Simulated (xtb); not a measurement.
In(Et)(OH)2 (C2H7InO2), SMILES C[CH2][In]([OH])[OH]. All values are semi-empirical tight-binding results from xtb (GFN2-xTB unless named), good for trends rather than for accurate numbers. Geometry: GFN2-xTB. The structure was generated by enumeration; whether it is a known compound was not checked. The values are those of a single conformer.

Optimised geometry:

Bonded distances (Å): In1–C2 2.250, In1–O9 1.957, In1–O11 1.972, C2–C3 1.511, C2–H4 1.086, C2–H5 1.088, C3–H6 1.091, C3–H7 1.090, C3–H8 1.092, O9–H10 0.958, O11–H12 0.954. Angles (°): C2–In1–O9 123.1, C2–In1–O11 129.4, O9–In1–O11 107.5, In1–C2–C3 113.1, In1–C2–H4 104.0, In1–C2–H5 105.4, C3–C2–H4 112.5, C3–C2–H5 112.1, H4–C2–H5 109.2, C2–C3–H6 111.2, C2–C3–H7 111.2, C2–C3–H8 109.7, H6–C3–H7 108.5, H6–C3–H8 108.0, H7–C3–H8 108.2, In1–O9–H10 109.3, In1–O11–H12 117.8.

For metal compounds this method's bond lengths and energies can be far off.

```json
{
 "orbital_gap": "3.35 eV",
 "zero_point_energy": "54.1 kcal/mol",
 "G − E(el) at 298.15 K (modified RRHO)": "32.1 kcal/mol"
}
```

Computed atomic charges and the Wiberg bond orders between heavy atoms:
charges (e) In1 0.31, C2 -0.09, C3 -0.10, H4 0.07, H5 0.07, H6 0.06, H7 0.06, H8 0.06, O9 -0.52, H10 0.31, O11 -0.54, H12 0.29. Bond orders In1–C2 0.68, C2–C3 1.04, In1–O9 1.00, In1–O11 0.97.
